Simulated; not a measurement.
Reaction (ligand exchange at a Zn–C bond): `[BH2][Zn][CH2]C` + H–F → `[BH2][Zn][F]` + ethane

Program: an electronic-structure code. Geometries: PBE0-D4/def2-TZVP. ΔE: electronic, gas phase. CCSD(T)/CBS adds triple-zeta CCSD(T) − MP2 to the extrapolated MP2 energy (def2 sets, frozen cores). This one scheme is used for every species. Scalar relativity is left out up to krypton. One conformer a species, not always the lowest.

`[BH2][Zn][CH2]C`:

Cartesian coordinates in Å:
```
B -2.275 -0.888 -1.798
Zn -0.953 -0.081 -0.413
C 0.300 0.682 0.894
C 1.741 0.179 0.795
H -2.106 -0.808 -2.984
H -3.274 -1.474 -1.480
H 0.279 1.773 0.784
H -0.094 0.485 1.899
H 1.808 -0.903 0.941
H 2.182 0.393 -0.183
H 2.393 0.641 1.545
```

H–F:

Z-matrix (Å, degrees):
```
F
H 1 0.920
```

`[BH2][Zn][F]`:

```xyz
5

B    -0.446    0.543   -0.587
Zn    0.545   -0.663    0.716
F     1.403   -1.707    1.844
H    -1.461    0.194   -1.113
H    -0.040    1.634   -0.861
```

`CC`:

```xyz
8

C     0.688   -0.066    0.315
C    -0.688    0.066   -0.315
H     0.811    0.628    1.151
H     0.855   -1.075    0.699
H     1.480    0.146   -0.407
H    -0.811   -0.627   -1.151
H    -0.855    1.075   -0.699
H    -1.479   -0.146    0.407
```

```json
{"level": "HF/def2-TZVPP", "ΔE (kJ/mol)": "-160.9"}
{"level": "SCS-MP2/def2-QZVPP", "ΔE (kJ/mol)": "-137.9"}
```

(1) What does CCSD(T)/CBS give? (Best estimate.)

Largest T1 diagnostic among the species: 0.016.

Results:

(1) Computed: -132.7 kJ/mol. The listed levels differ from it by -28.2, -5.2 kJ/mol.

In def2-TZVPP, CCSD(T) changes the Hartree–Fock value by +32.0 kJ/mol (the triples alone add +4.2 kJ/mol) and MP2 by +35.1 kJ/mol. The D4 term adds +6.0 kJ/mol with B3LYP and +3.3 kJ/mol with PBE0; it sums over pairs of atoms, weighted by their polarisabilities, and B3LYP, whose exchange is more repulsive, gets the larger term.

B3LYP here is the variant with VWN-RPA as its local correlation; programs differ in this.

Wall times of runs on species here (2 to 11 atoms): PBE0-D4/def2-TZVPP single point (4 runs), 0.15 to 2.9 s each on 2 to 4 threads; CCSD(T)/def2-TZVPP single point (2 runs), 0.25 to 6 s each on 2 threads; PBE0-D4/def2-TZVP relaxation (4 runs), 0.76 to 50 s each on 2 to 4 threads; PBE0-D4/def2-TZVP vibrational analysis (3 runs), 1.2 to 37 s each on 2 threads; CCSD(T)/def2-QZVPP single point (2 runs), 0.75 s to 4.8 min each on 2 threads. The processor was Arm Neoverse V2 (where recorded). Some hosts were shared, so the times are rough. The program was a development build.
